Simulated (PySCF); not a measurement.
C2H10Si2.
Cartesian coordinates in Å at the PBE0-D3(BJ)/def2-SVP level; atoms count from 1:
```xyz
14
C2H10Si2 angstrom
Si     2.1997   -0.5431   -0.5721
C      0.3630   -0.1156   -0.6773
C     -0.3639   -0.1737    0.6715
Si    -2.1995    0.2581    0.5658
H      2.9015    0.4157    0.3383
H      2.8395   -0.4781   -1.9231
H      2.3772   -1.9240   -0.0225
H      0.2755    0.8899   -1.1260
H     -0.1035   -0.8053   -1.4030
H     -0.2781   -1.1798    1.1190
H      0.1038    0.5144    1.3979
H     -2.3725    1.6479    0.0377
H     -2.8456    0.1724    1.9126
H     -2.8985   -0.6848   -0.3631
```

Method: delta-SCF UKS SCAN, pcX-2 on the ionised atom, pcseg-1 elsewhere, spin-free X2C in PySCF 2.14.0. Each binding energy is the total energy of the core-ionised species, with the hole localised on one atom, minus that of the ground state; both are solved self-consistently, so orbital relaxation is included.

One binding energy is withheld.

```
atom(s)      bonded to     level  binding energy (eV)
  C2/C3  C, 2 H and Si      C 1s               290.38
Si1/Si4      C and 3 H     Si 1s              1846.30
Si1/Si4      C and 3 H  Si 2p3/2                    ?
```

Q: Fill in Si 2p3/2 for Si1/Si4.

A: 106.56 eV (SiH3 silicon), with 2p1/2 at 107.18 eV.

Q: Which photon wavelength matches the Si 1s of Si1/Si4 threshold?

A: λ = hc/E = 12398.42 eV Å / 1846.30 eV = 6.715 Å.

Atoms equivalent by their bonding share one computed value, that of the first of them. 2p3/2 and 2p1/2 are the ΔSCF energy of one spin-free 2p hole plus the eigenvalues of a spin–orbit and ligand-field matrix of the shell. 2p1/2 minus 2p3/2 (ligand field included): Si 0.62 eV. One conformer (not necessarily the lowest) at the PBE0-D3(BJ)/def2-SVP geometry, without solvent, vibrations or thermal averaging.

The PySCF run behind this (14 atoms in its input) took 13 s of wall time on one thread (processor not recorded).
